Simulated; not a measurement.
Consider the cleavage of the B–Sn bond: `[BH2][SnH2][C]#C` + `CN[SiH3]` → `BN(C)[SiH3]` + `C#[C][SnH3]`.

Calculated with an electronic-structure code (gas phase, PBE0-D4/def2-TZVP geometries, no zero-point term in ΔE). CBS: MP2 limit from def2 TZ/QZ plus the TZ coupled-cluster correction, frozen cores. DFT in def2-TZVPP. Elements past krypton have def2 core potentials. For Sn outer-core shells are correlated without core-valence functions, which leaves a few kJ/mol of doubt a bond.

CCSD(T)/CBS gives -156.5 kJ/mol.

Another level gave -160.9 kJ/mol. Which?
A. B97M-V/def2-TZVPP
B. PBE0/def2-TZVPP
C. revPBE/def2-TZVPP
D. r2SCAN0-D4/def2-TZVPP

D. r2SCAN0-D4 -160.9, B97M-V -167.6, revPBE -150.8, PBE0 -156.7 kJ/mol.

Largest T1 diagnostic among the species: 0.014.

In def2-TZVPP, CCSD(T) changes the Hartree–Fock value by −11.0 kJ/mol (the triples alone add −3.5 kJ/mol) and MP2 changes it by −13.1 kJ/mol. At CCSD(T), def2-SVP lies −22.4 kJ/mol from the extrapolated value and def2-TZVPP −4.9 kJ/mol.

CCSD(T)/CBS has its own doubt, a few kJ/mol and more with outer-core shells, so smaller differences from it don't rank the levels.

Wall-clock times of runs on species here (7 to 12 atoms): PBE0-D4/def2-TZVPP single point (4 runs), 1.6 to 5.5 s each; PBE0-D4/def2-TZVP vibrational analysis (4 runs), 55 s to 3.8 min each. They ran on 2 threads of Arm Neoverse V2 (where recorded). Some hosts were shared, so the times are rough. The program was a development build.
